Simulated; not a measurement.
Values are calculated unless marked as measured or tabulated.
Si, configuration [Ne] 3s2 3p2 (the NIST ground configuration). Level of theory: scalar-relativistic Kohn-Sham, PBEsol, spin-polarised, spherical densities, finite nucleus; open shells are filled with parallel spins first; Fermi nuclear charge, rms radius 3.1224 fm (a radial shooting solver on a logarithmic mesh with Libxc functionals).

Radial electron density D(r) = 4 pi r^2 rho(r):

r (bohr),D(r) (e/bohr),spin D(r)
0.009793,1.653,-0.000155
0.01113,2.054,-0.000190
0.01265,2.540,-0.000230
0.01438,3.122,-0.000275
0.01621,3.766,-0.000320
0.01843,4.567,-0.000367
0.02094,5.492,-0.000409
0.0238,6.542,-0.000434
0.02684,7.634,-0.000427
0.0305,8.895,-0.000364
0.03466,10.22,-0.000203
0.0394,11.57,0.000110
0.04478,12.87,0.000660
0.05049,13.97,0.00149
0.05738,14.93,0.00286
0.06522,15.58,0.00494
0.07412,15.83,0.00798
0.08357,15.66,0.0120
0.09498,15.05,0.0178
0.108,14.06,0.0256
0.1227,12.82,0.0358
0.1395,11.54,0.0484
0.1572,10.52,0.0625
0.1787,9.837,0.0794
0.2031,9.725,0.0973
0.2308,10.23,0.114
0.2603,11.15,0.127
0.2958,12.39,0.136
0.3362,13.54,0.135
0.3821,14.24,0.123
0.4343,14.21,0.0993
0.4897,13.40,0.0697
0.5565,11.78,0.0353
0.6325,9.619,0.00689
0.7189,7.282,-0.00469
0.8106,5.258,0.00939
0.9212,3.544,0.0587
1.047,2.420,0.147
1.19,1.857,0.271
1.353,1.709,0.422
1.525,1.764,0.568
1.733,1.853,0.701
1.97,1.851,0.785
2.239,1.710,0.802
2.524,1.466,0.753
2.869,1.140,0.644
3.261,0.8081,0.501
3.706,0.5210,0.352
4.212,0.3046,0.223
4.749,0.1686,0.132
5.398,0.08163,0.0683
6.135,0.03574,0.0317
6.972,0.01397,0.0129
7.861,0.005117,0.00488
8.935,0.001501,0.00146
10.15,0.0003669,0.000362

D(r) has 3 maxima, at r = 0.0747, 0.404, 1.85 bohr, and minima at 0.195, 1.36 bohr, inside which lie 2.20, 10.37 electrons.

The calculation behind this took 0.15 s on one thread (processor not recorded).
